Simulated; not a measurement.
```yaml
crystal:
  periodic: [false, false, false]
  atoms:
    - {symbol: C, position_ang: [0.108366, -0.105173, 1.764243]}
    - {symbol: Si, position_ang: [1.013201, -0.266208, 0.166952]}
    - {symbol: F, position_ang: [0.967857, -1.799137, -0.291219]}
    - {symbol: O, position_ang: [0.358477, 0.635630, -1.045099]}
    - {symbol: C, position_ang: [-0.830973, 0.412809, -1.690821]}
    - {symbol: F, position_ang: [-1.888340, 0.541277, -0.814434]}
    - {symbol: H, position_ang: [0.590525, -0.701737, 2.542526]}
    - {symbol: H, position_ang: [-0.925471, -0.439826, 1.656260]}
    - {symbol: H, position_ang: [0.095391, 0.938058, 2.088891]}
    - {symbol: H, position_ang: [2.426670, 0.156151, 0.229959]}
    - {symbol: H, position_ang: [-0.954217, 1.171720, -2.466347]}
    - {symbol: H, position_ang: [-0.884483, -0.598862, -2.106910]}
basis:
  gaussian: {orbitals: def2-SVP, fitting: {mean_field: cc-pVTZ-jkfit}, point_charges: [{charge: 2.00, position_ang: [6.218, 0.899, -0.484]}]}
total_charge: -2
magnetization: {spin_polarized: true, initial_magnetization: 0}
hamiltonian: {xc: {name: r2SCAN}, dispersion: d3bjatm, pseudopotentials: {relativity: none}}
```

```sh
$ dft run in.yaml --threads 4 --pin off --events-out ev --progress --plain --max-ram 10444MiB
```

It prints (some lines left out):

```
Functional definition: r2SCAN
696 factors; integrals over basis functions are off by at most 1.2e-1 eV
mean field evaluation 1: about -17505.7853 eV, gradient 4.4e1 eV
mean field evaluation 2: about -17465.3510 eV, gradient 9.4e1 eV
mean field evaluation 4: about -17512.0866 eV, gradient 2.0e1 eV
mean field evaluation 8: about -17514.8460 eV, gradient 9.9e0 eV
mean field evaluation 16: about -17516.1955 eV, gradient 7.3e-2 eV
mean field evaluation 32: about -17516.7852 eV, gradient 1.5e-1 eV
mean field evaluation 64: about -17516.7541 eV, gradient 1.5e0 eV
mean field evaluation 128: about -17516.4372 eV, gradient 1.4e0 eV
mean field -17516.78810987 eV, -643.7300897324 hartree, gradient 1.8e-5 eV, S^2 1.007660; 14 other end points of the search recorded, 0 dependent functions left out
reference -17516.78812391 eV, -643.7300902481 hartree; 30, 30 occupied and 88, 88 virtual orbitals, 696 factors
Total energy: -17516.85279404 eV, -643.7324668317 hartree
```

(1) What is wrong with this run?

Answers

(1) The charge is far from anything that the molecule holds. The run converged. The result belongs to that input, not to the molecule as meant.
